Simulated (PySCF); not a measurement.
PySCF job for Al2(mu-Me)2(F)4 (C2H6Al2F4), SMILES [CH3][Al]([F])[F].[CH3][Al]([F])[F] (of the two monomers; the molecule is their bridged dimer), neutral, multiplicity 1, PBE0/pcSseg-1. The structure is a stationary point at r2SCAN-D4/def2-SVP. The isomer is the one that the SMILES or the coordinates give; other isomers of the formula were not compared.

```python
import numpy as np
from pyscf import gto, scf, dft
from pyscf.prop.nmr import rks as nmr

mol = gto.M(
    atom='''
    Al    1.26329859   -0.00000000    0.00410883
    Al   -1.26329859    0.00000000    0.00410883
    C    -0.00000000    1.65535492   -0.09774067
    H     0.84776076    2.11982722    0.44535526
    H    -0.84776076    2.11982723    0.44535526
    H     0.00000000    2.05316381   -1.12463484
    F     2.04138808    0.00000001    1.47624700
    F     2.16976485   -0.00000001   -1.39102995
    C     0.00000000   -1.65535492   -0.09774064
    H    -0.84776076   -2.11982722    0.44535530
    H     0.84776076   -2.11982722    0.44535530
    H    -0.00000000   -2.05316383   -1.12463481
    F    -2.04138808    0.00000001    1.47624700
    F    -2.16976485   -0.00000001   -1.39102995
    ''',
    basis='pcSseg-1',
    charge=0,
    spin=0,
    max_memory=1600,
    verbose=3,
)
mf = dft.RKS(mol, xc='pbe0').density_fit(auxbasis='def2-universal-jkfit')
mf.grids.level = 3
mf.conv_tol = 1e-10
mf.max_cycle = 100
mf.kernel()
n = nmr.NMR(mf)
n.verbose = 2
n.max_cycle_cphf = 60
sigma = n.kernel()
print('atom   isotropic/ppm   span/ppm')
for i, s in enumerate(sigma):
    w = np.linalg.eigvalsh((s + s.T) / 2)
    print(f'{mol.atom_symbol(i):2s}{i + 1:3d} {w.mean():14.3f} {w[2] - w[0]:11.3f}')
```

It prints:

```
converged SCF energy = -963.641516518307
atom   isotropic/ppm   span/ppm
Al  1        496.749      99.566
Al  2        496.749      99.566
C   3        194.046      19.237
H   4         30.379      12.143
H   5         30.379      12.143
H   6         30.908      13.352
F   7        349.653      88.384
F   8        369.366     106.523
C   9        194.046      19.237
H  10         30.379      12.143
H  11         30.379      12.143
H  12         30.908      13.352
F  13        349.653      88.384
F  14        369.366     106.523
```

The calculation finished and met its thresholds.
